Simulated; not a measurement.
Reactions of `O[Si](O)(F)[SiH3]`.

Calculated with an electronic-structure code (gas phase, PBE0-D4/def2-TZVP geometries, no zero-point term in ΔE). CCSD(T)/CBS adds triple-zeta CCSD(T) − MP2 to the extrapolated MP2 energy (def2 sets, frozen cores). This one scheme is used for every species. Double bonds are as drawn, so ΔE can hold a change between cis and trans. Elements past krypton have def2 core potentials. For I, Se outer-core shells are correlated without core-valence functions, which leaves a few kJ/mol of doubt a bond. Scalar relativity is left out up to krypton. Each species was taken in one conformer, which may not be the lowest.

```csv
reaction,MP2/CBS(def2) (eV)
`O[Si](O)(F)[SiH3]` + `B[SiH](B)F` → `B[Si](O)(F)[SiH3]` + `B[SiH](O)F`,0.26
`O[Si](O)(F)[SiH3]` + `C[Si](O)(O)F` → `C[Si](O)(O)[SiH3]` + `O[Si](O)(F)F`,0.19
`O[Si](O)(F)[SiH3]` + `CN[SiH2]F` → `O[Si](O)(F)N[SiH2]F` + `C[SiH3]`,-1.87
`O[Si](O)(F)[SiH3]` + `O[SiH3]` → `O[Si](O)([SiH3])O[SiH3]` + H–F,0.21
`O[Si](O)(F)[SiH3]` + NH₃ → `N[SiH3]` + `O[SiH](O)F`,-0.63
`O[Si](O)(F)[SiH3]` + `C[SiH2]C(F)F` → `FC(F)[SiH2][SiH3]` + `C[Si](O)(O)F`,-0.23
`O[Si](O)(F)[SiH3]` + `F[Si](Cl)(Cl)I` → `O[Si](O)(F)[SiH2]F` + `Cl[SiH](Cl)I`,0.17
`O[Si](O)(F)[SiH3]` + `C=N` → `N=C[Si](O)(F)[SiH3]` + H₂O,1.20
`O[Si](O)(F)[SiH3]` + `B/C=C(\C)S` → `O[Si](F)([SiH3])S` + `B/C=C(\C)O`,0.67
`O[Si](O)(F)[SiH3]` + `NC[SeH]` → `NC([SiH3])[SeH]` + `O[SiH](O)F`,-0.09
```

(1) Give the CCSD(T)/CBS values in the same order. (Best estimate.)

Largest T1 diagnostic: 0.013, for `B[SiH](B)F`.

Results:

(1) The program gave: 0.28, 0.20, -1.78, 0.23, -0.54, -0.24, 0.19, 1.20, 0.61, 0.00 eV.

Wall-clock times of runs on species here (2 to 14 atoms): PBE0-D4/def2-TZVP relaxation (29 runs), 0.76 s to 2.4 min each on 2 to 4 threads, plus one NVIDIA H100 GPU for 5 of the runs; PBE0-D4/def2-TZVP vibrational analysis (19 runs), 0.8 s to 7 min each on 2 to 4 threads, plus one NVIDIA H100 GPU for one of the runs. They ran on various AMD EPYC, Arm Neoverse and Intel Xeon processors (where recorded). Some hosts and some GPUs were shared with other jobs. The program was a development build.
